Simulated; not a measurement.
**What each rung costs, and what it gives**

Saddle point of CH₆InNO, closed shell (CH₆InNO ([CH3][In]([NH2])[OH]) → CH₄InN ([CH3][In][NH]) + H₂O (still joined by a long In–O bond); bonds formed: O2–H4; bonds broken: N3–H4; bonds weakened to dative contacts: In1–O2), PBE0-D4/def2-TZVP structure:

In1  (0.117, -0.340, -0.432)
O2  (-0.220, 1.888, 0.010)
N3  (-0.287, 0.642, -2.051)
H4  (-0.285, 1.696, -1.106)
C5  (0.372, -1.489, 1.315)
H6  (-1.032, 2.273, 0.348)
H7  (0.094, 0.377, -2.951)
H8  (-0.583, -1.569, 1.837)
H9  (0.731, -2.487, 1.068)
H10  (1.093, -0.991, 1.963)
(Å)

Barriers are electronic and count from the start structure reached by relaxing down the imaginary mode.

Computed with an electronic-structure code (basis: as named in each row); correlated methods freeze the cores. Filled d shells of the heavier atoms are correlated. Core potentials replace the inner electrons of the atoms past krypton. The def2 sets are not built for correlating such inner shells, so the correlated values are less sure here. B3LYP uses VWN-RPA correlation. Extrapolation: Hartree–Fock as exp(−7.88 √X), correlation as X^−2.97.

Times are rough, for one single point on 4 threads of a shared host (Arm Neoverse V1).

The estimate by CCSD(T) at an estimated basis limit (MP2 extrapolated from triple and quadruple zeta, plus CCSD(T) − MP2 in triple zeta) is 182.1 kJ/mol.

```csv
method,basis,time (s),barrier (kJ/mol),method less estimate
SPW92,def2-SVP,under 1,122.5,-59.6
PBE-D4,def2-SVP,under 1,141.8,-40.3
PBE0-D4,def2-SVP,under 1,167.5,-14.6
SPW92,def2-TZVPP,1,132.4,-49.7
PBE-D4,def2-TZVPP,2,151.8,-30.3
BLYP-D4,def2-TZVPP,2,157.8,-24.3
B3LYP-D4,def2-TZVPP,2,176.6,-5.6
BHLYP-D4,def2-TZVPP,2,204.3,22.2
PBE0-D4,def2-TZVPP,2,175.8,-6.4
CAM-B3LYP-D4,def2-TZVPP,3,188.4,6.3
r2SCAN-D4,def2-TZVPP,3,166.6,-15.6
wB97M-V,def2-SVP,3,181.2,-1.0
r2SCAN0-D4,def2-TZVPP,4,183.5,1.4
PBE-QIDH,def2-TZVPP,5,185.1,3.0
B2PLYP,def2-TZVPP,6,176.4,-5.7
CCSD(T),def2-SVP,6,183.8,1.7
RPA on PBE,def2-TZVPP,6,175.7,-6.4
wB97X-V,def2-TZVPP,7,195.9,13.8
wB97M-V,def2-TZVPP,8,190.1,8.0
B97M-V,def2-TZVPP,8,179.5,-2.6
MP2,def2-QZVPP,17,171.5,-10.6
CCSD(T),def2-TZVPP,150,181.5,-0.6
```

All methods are single points on the PBE0-D4 structures.

T1 diagnostic: at most 0.022.

Labels in which every atom is bracketed show which atoms are joined, not bond orders.
